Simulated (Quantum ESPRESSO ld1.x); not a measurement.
All-electron atom: Ac70+ in [Ar] 4s1 (not the ground configuration). Calculated with ld1.x of Quantum ESPRESSO 7.5: scalar-relativistic Kohn-Sham, LDA (Slater exchange, Perdew-Zunger correlation), spin-polarised, spherical densities, point nucleus; open shells are filled with parallel spins first.

Normalised radial functions P(r) = r R(r), r in bohr:

| r | 4s up | 4s down | 4p up |
|---|---|---|---|
| 0.0006358 | 0.2499 | 0.2503 | 0.0062 |
| 0.0008018 | 0.2927 | 0.2931 | 0.0090 |
| 0.001011 | 0.3411 | 0.3416 | 0.0131 |
| 0.001275 | 0.3949 | 0.3955 | 0.0190 |
| 0.001621 | 0.4556 | 0.4563 | 0.0279 |
| 0.002044 | 0.5175 | 0.5183 | 0.0405 |
| 0.002578 | 0.5795 | 0.5804 | 0.0586 |
| 0.003252 | 0.6369 | 0.6378 | 0.0844 |
| 0.004133 | 0.6836 | 0.6846 | 0.1225 |
| 0.005213 | 0.7060 | 0.7070 | 0.1742 |
| 0.006574 | 0.6922 | 0.6932 | 0.2453 |
| 0.008291 | 0.6258 | 0.6268 | 0.3402 |
| 0.01046 | 0.4898 | 0.4905 | 0.4624 |
| 0.01329 | 0.2616 | 0.2620 | 0.6172 |
| 0.01676 | -0.0441 | -0.0442 | 0.7849 |
| 0.02114 | -0.4092 | -0.4099 | 0.9468 |
| 0.02666 | -0.7713 | -0.7726 | 1.0580 |
| 0.03389 | -1.0276 | -1.0291 | 1.0470 |
| 0.04274 | -1.0172 | -1.0185 | 0.8314 |
| 0.0539 | -0.6356 | -0.6361 | 0.3564 |
| 0.06797 | 0.1085 | 0.1094 | -0.3444 |
| 0.08641 | 1.0005 | 1.0026 | -1.0949 |
| 0.109 | 1.4843 | 1.4862 | -1.4609 |
| 0.1374 | 1.1060 | 1.1055 | -1.0850 |
| 0.1733 | -0.1662 | -0.1704 | 0.0802 |
| 0.2203 | -1.6797 | -1.6848 | 1.5248 |
| 0.2779 | -2.3176 | -2.3176 | 2.2438 |
| 0.3504 | -1.8278 | -1.8242 | 1.8926 |
| 0.4419 | -0.8826 | -0.8814 | 0.9912 |
| 0.5618 | -0.2363 | -0.2369 | 0.2943 |
| 0.7085 | -0.0347 | -0.0350 | 0.0488 |
| 0.8935 | -0.0023 | -0.0024 | 0.0038 |

4s up: eigenvalue -5192.4 eV, 3 radial nodes at r = 0.0163, 0.0660, 0.169 bohr, <r> = 0.278 bohr, 90 % of the charge inside 0.392 bohr. 4s down (empty): eigenvalue -5176.3 eV, 3 radial nodes at r = 0.0163, 0.0660, 0.169 bohr, <r> = 0.278 bohr, 90 % of the charge inside 0.392 bohr. 4p up (empty): eigenvalue -4831.5 eV, 2 radial nodes at r = 0.0611, 0.171 bohr, <r> = 0.285 bohr, 90 % of the charge inside 0.405 bohr.

Timing: the run behind this took 0.73 s of wall time on one thread (processor not recorded).
